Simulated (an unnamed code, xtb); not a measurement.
# Relative energy of two structures of FH2InSSi2

Structure I: a singlet given by its coordinates. Structure II: a singlet given by its coordinates. Both are isolated molecules in the gas phase, relaxed with B3LYP-D3(BJ)/def2-SVP.

I (Å):

```yaml
atoms:
  - { symbol: F, position_ang: [-3.1295, 1.7754, -1.5532] }
  - { symbol: In, position_ang: [-0.9361, 3.6506, -1.0434] }
  - { symbol: S, position_ang: [-2.3260, 2.8316, 1.2378] }
  - { symbol: Si, position_ang: [-0.9430, 0.8073, 0.9415] }
  - { symbol: Si, position_ang: [-3.0384, 1.1844, 0.0050] }
  - { symbol: H, position_ang: [-0.3455, 1.3998, -0.4093] }
  - { symbol: H, position_ang: [-4.4223, 0.7668, 0.3474] }
```

Close contacts (Å): F1–Si5 1.67, In2–S3 2.79, S3–Si4 2.47, S3–Si5 2.18, Si4–Si5 2.33, In2–H6 2.41, Si4–H6 1.59, Si5–H7 1.49.

II (Å):

```xyz
7

F     1.0353   -2.5248   -1.7168
In    1.2438   -0.6968    2.5285
S    -0.2328   -2.6357    1.1282
Si    0.2594   -1.6471   -0.5835
Si    0.6857    0.5802   -0.3036
H    -0.6923    1.1414   -0.0882
H     1.2408    1.2137   -1.5451
```

Close contacts (Å): F1–Si4 1.63, In2–S3 2.81, In2–Si5 3.16, S3–Si4 2.04, Si4–Si5 2.28, Si5–H6 1.50, Si5–H7 1.50.

**Question.** Estimate which is lower in electronic energy at CCSD(T)/def2-SVP + ΔMP2/def2-TZVPP, and by roughly how much.

**Answer.** The CCSD(T)/def2-SVP + ΔMP2/def2-TZVPP calculation puts structure I lower, by 1.80 kcal/mol.

How the difference moves with the method:

| level | geometry | E(II) − E(I) (kcal/mol) | departure from the last row (kcal/mol) | job, with rough time for the two |
| --- | --- | --- | --- | --- |
| B3LYP-D3(BJ)/def2-SVP | B3LYP-D3(BJ)/def2-SVP | +1.04 | −0.76 | optimisation, 30 s |
| HF/def2-SVP | B3LYP-D3(BJ)/def2-SVP | +2.12 | +0.33 | part of the CCSD(T) run |
| MP2/def2-SVP | B3LYP-D3(BJ)/def2-SVP | +0.81 | −0.99 | part of the CCSD(T) run |
| CCSD(T)/def2-SVP | B3LYP-D3(BJ)/def2-SVP | +1.80 | 0.00 | single point |
| CCSD(T)/def2-SVP + ΔMP2/def2-TZVPP | B3LYP-D3(BJ)/def2-SVP | +1.80 |  | single point, 21 s |

None of the levels shown reverses the order. The largest departure from CCSD(T)/def2-SVP + ΔMP2/def2-TZVPP is that of MP2/def2-SVP, 0.99 kcal/mol. Levels run at GFN2-xTB geometries aren't shown. The last row adds to CCSD(T) the change of the MP2 difference between the two basis sets, here 0.00 kcal/mol.

With harmonic frequencies from B3LYP-D3(BJ)/def2-SVP (ideal gas, rigid rotor, one conformer each, 298.15 K, 1 atm): the zero-point term adds −0.26 kcal/mol; ΔH is +1.91 and ΔG +0.76 kcal/mol.

The correlated steps freeze 20 core orbitals; the filled d shell of In is correlated, in a basis made for valence electrons. Atoms past krypton carry core potentials in the def2 sets and no spin–orbit term is included. Programs: unnamed code; the last row on 2 threads of Intel(R) Xeon(R) 6975P-C (Granite Rapids) on a shared host.
